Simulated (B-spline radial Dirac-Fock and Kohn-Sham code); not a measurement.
**X-ray emission lines of Pa⁴³⁺**

System: the Pa⁴³⁺ ion, 1s2 2s2 2p6 3s2 3p6 3d10 4s2 4p6 4d10 4f2.

Input of the calculation (task.json; shells as n, l, electrons):

```json
{"items": [{
  "Z": 91,
  "q": 43,
  "cfg": [[1, 0, 2], [2, 0, 2], [2, 1, 6], [3, 0, 2], [3, 1, 6], [3, 2, 10], [4, 0, 2], [4, 1, 6], [4, 2, 10], [4, 3, 2]],
  "A": 231,
  "rrms": 5.6995,
  "do": ["binding"]
}]}
```

Command: `python xray_run.py task.json out`

Model: relaxed Dirac-Fock hole states (ΔSCF) with Breit and QED corrections and a finite nucleus. Program: an atomic code on a B-spline grid. A line energy is the difference of two single-hole energies; the list is a selection of electric-dipole transitions between resolved j subshells. Correlation energy is missing from these numbers.

```csv
line,energy (keV),wavelength (Å)
Kβ2',111.838,0.11086
Kβ2'',111.583,0.11111
Kβ1,108.455,0.11432
Kβ3,107.612,0.11521
Kα1,95.865,0.12933
Kα2,92.283,0.13435
Lγ3,20.356,0.60907
Lγ2,20.102,0.61679
Lγ1,19.814,0.62575
Lγ5,19.138,0.64785
Lβ3,16.974,0.73045
Lβ1,16.731,0.74103
```
